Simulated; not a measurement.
Input (CCSD(T)/def2-QZVPPD): A basis named .json is the Basis Set Exchange file of that set.

Input:
```yaml
crystal:
  periodic: [false, false, false]
  atoms:
    - {symbol: Na, position_ang: [-0.00000000, -0.00000000, -0.86720303]}
    - {symbol: F, position_ang: [0.00000000, 0.00000000, 1.05991481]}
basis:
  gaussian:
    orbitals: def2-QZVPPD.json
magnetization: {spin_polarized: true, initial_magnetization: 2}
correlation: {method: ccsd_t, electrons: outside_noble_gas}
```

End of the output:

```
integrals: 0.33 GiB planned
754 factors; integrals over basis functions are off by at most 3.9e-4 eV
mean field: 0.33 GiB planned
mean field evaluation 1: about -7108.4568 eV, gradient 1.0e1 eV
mean field evaluation 2: about -7108.4789 eV, gradient 1.0e1 eV
mean field evaluation 4: about -7108.9313 eV, gradient 1.5e0 eV
mean field evaluation 8: about -7108.9547 eV, gradient 1.1e-1 eV
mean field evaluation 16: about -7108.8494 eV, gradient 4.1e0 eV
mean field evaluation 32: about -7108.9550 eV, gradient 9.9e-7 eV
mean field evaluation 64: about -7108.9546 eV, gradient 4.5e-1 eV
mean field evaluation 96: about -7105.0869 eV, gradient 2.3e1 eV
mean field evaluation 128: about -7108.5644 eV, gradient 4.3e0 eV
mean field evaluation 160: about -7107.2556 eV, gradient 1.1e-1 eV
mean field evaluation 192: about -7107.0277 eV, gradient 1.2e-1 eV
mean field evaluation 224: about -7106.9391 eV, gradient 3.3e-4 eV
mean field evaluation 256: about -7107.1766 eV, gradient 3.4e0 eV
mean field evaluation 288: about -7105.3587 eV, gradient 8.9e-2 eV
mean field evaluation 320: about -7106.9391 eV, gradient 8.1e-3 eV
mean field evaluation 352: about -7106.1147 eV, gradient 1.2e-3 eV
mean field evaluation 384: about -7106.3147 eV, gradient 4.6e0 eV
mean field evaluation 416: about -7105.9043 eV, gradient 3.7e-1 eV
mean field evaluation 448: about -7105.1146 eV, gradient 3.4e-1 eV
mean field evaluation 480: about -7106.1147 eV, gradient 3.9e-4 eV
mean field evaluation 512: about -7105.3306 eV, gradient 3.9e-2 eV
mean field evaluation 544: about -7108.8677 eV, gradient 4.1e0 eV
mean field evaluation 576: about -7105.8531 eV, gradient 2.4e-1 eV
mean field -7108.95498518 eV, -261.2492770827 hartree, gradient 2.7e-6 eV, S^2 2.003877; 15 other end points of the search recorded, 0 dependent functions left out
determinant -7108.95498518 eV, -261.2492770827 hartree, with singles and doubles -7115.29579848 eV, -261.4822976735 hartree
determinant -7108.75722726 eV, -261.2420096130 hartree, with singles and doubles -7115.11044712 eV, -261.4754861364 hartree
determinant -7107.31739853 eV, -261.1890968834 hartree, with singles and doubles -7113.64309124 eV, -261.4215618027 hartree
determinant -7107.25634839 eV, -261.1868533320 hartree, with singles and doubles -7113.58181561 eV, -261.4193099646 hartree
determinant -7107.02853357 eV, -261.1784812919 hartree, with singles and doubles -7113.36274711 eV, -261.4112593460 hartree
determinant -7106.93908370 eV, -261.1751940696 hartree, with singles and doubles -7113.30555644 eV, -261.4091576277 hartree
determinant -7106.67895728 eV, -261.1656346002 hartree, with singles and doubles -7113.05905679 eV, -261.4000989324 hartree
determinant -7106.11470357 eV, -261.1448986585 hartree, with singles and doubles -7112.42779856 eV, -261.3769006204 hartree
determinant -7105.88631235 eV, -261.1365054361 hartree, with singles and doubles -7112.20871232 eV, -261.3688493495 hartree
determinant -7108.95498518 eV, -261.2492770827 hartree, with singles and doubles -7115.27010940 eV, -261.4813536173 hartree
determinant -7108.75722726 eV, -261.2420096130 hartree, with singles and doubles -7115.08221855 eV, -261.4744487556 hartree
6 core orbitals not correlated, not the lowest: weight in the atoms' cores, before any rotation towards them, 0.769 or more for the frozen orbitals, at most 0.230 for the correlated occupied ones
reference -7108.95498518 eV, -261.2492770827 hartree; 5, 3 occupied and 113, 115 virtual orbitals, 754 factors
second order -6.01607113 eV of doubles, -0.00000000 eV of singles
coupled cluster: 0.77 GiB planned
cycle   1  -6.31512249 eV  change    1.7e-6 eV  update   4.9e-6
perturbative correction -0.13070541 eV, -0.0048033354 hartree
Total energy: -7115.40081309 eV, -261.4861568891 hartree
```
